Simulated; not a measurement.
Reactions of CH7ClSi2, SMILES `C[SiH2][SiH2]Cl`.

Program: an electronic-structure code. Geometries: PBE0-D4/def2-TZVP. ΔE: electronic, gas phase. CCSD(T)/CBS adds triple-zeta CCSD(T) − MP2 to the extrapolated MP2 energy (def2 sets, frozen cores). This one scheme is used for every species. DFT in def2-TZVPP. B3LYP here is the variant with VWN-RPA as its local correlation; programs differ in this. def2 core potentials past Kr. For Ga, Se, Sn outer-core shells are correlated without core-valence functions, which leaves a few kJ/mol of doubt a bond. Scalar relativity is left out up to krypton. Each species was taken in one conformer, which may not be the lowest.

```tsv
reaction	CCSD(T)/CBS(def2) (kJ/mol)
`C[SiH2][SiH2]Cl` + `[CH3][SnH2][SeH]` → `C[SiH2][SnH2][CH3]` + `Cl[SiH2][SeH]`	0
`C[SiH2][SiH2]Cl` + `C#[C][GaH][Cl]` → `C#C[SiH2][SiH2]C` + `[Cl][GaH][Cl]`	?
`C[SiH2][SiH2]Cl` + `[SiH3][GaH][SH]` → `[CH3][Ga]([SiH3])[SH]` + `[SiH3][SiH2]Cl`	3
`C[SiH2][SiH2]Cl` + `N[SiH3]` → `[SiH3]N[SiH2][SiH2]Cl` + CH₄	-59
```

(1) Fill in the missing values. (Best estimate.)

Largest T1 diagnostic: 0.014, for `[SiH3][GaH][SH]`.

Results:

(1) Computed: `C[SiH2][SiH2]Cl` + `C#[C][GaH][Cl]` → `C#C[SiH2][SiH2]C` + `[Cl][GaH][Cl]`: -23.9 kJ/mol.

Wall-clock times of runs on species here: PBE0-D4/def2-TZVP vibrational analysis (10 runs), 1.7 s to 7.8 min each. They ran on 2 to 4 threads of Arm Neoverse V2 or Intel Xeon Platinum 8259CL (where recorded). Some shared hosts; development build.
